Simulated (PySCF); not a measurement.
GaHBr2, SMILES [Br][GaH][Br]. Heavy atoms are numbered as in [GaH:1]([Br:3])[Br:4]. Hydrogens are named by the atom that carries them.

Geometry: ωB97X-D3(BJ)/def2-SVP. The structure was generated by enumeration; whether it is a known compound was not checked.

Calculation: PBE/def2-TZVPD (PySCF).

Atomic charges (e), one atom of each kind:

| atom | meta-Löwdin | IAO |
|---|---|---|
| Ga1 (GaH) | 0.45 | 0.51 |
| H on Ga1 | -0.04 | -0.11 |
| Br3 | -0.21 | -0.20 |
